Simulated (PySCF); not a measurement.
Heteroatom series: benzo-fused heterole. All species are isolated molecules in the gas phase. Strings in code marks are SMILES.

Computed with PySCF 2.14.0 with PBE-D3(BJ)/def2-TZVP // PBE0-D3(BJ)/def2-SVP. Delta-SCF ions had no search for a lower state. Excitations are Tamm–Dancoff values on a coarser integration grid. The basis has no diffuse functions, so Rydberg states are missing or too high.

| species | vertical ionisation energy (Delta-SCF) (eV) | brightest of the four lowest singlets (TDA) (eV) | HOMO–LUMO gap (eV) |
|---|---|---|---|
| E = O (`c1ccc2occc2c1`) | 8.17 | 6.09 | 4.00 |
| E = C (`C1=Cc2ccccc2C1`) | 7.95 | 5.37 | 3.80 |
| E = [SiH2] (`C1=Cc2ccccc2[SiH2]1`) | 8.20 | 5.32 | 3.42 |
| E = [BH] (`B1C=Cc2ccccc21`) | 8.19 | – | 2.11 |
| E = C(=C) (`C1=Cc2c(cccc2)C1=C`) | 7.88 | 5.07 | 2.75 |
| E = B(C) (`CB1C=Cc2ccccc21`) | 8.00 | – | 2.30 |
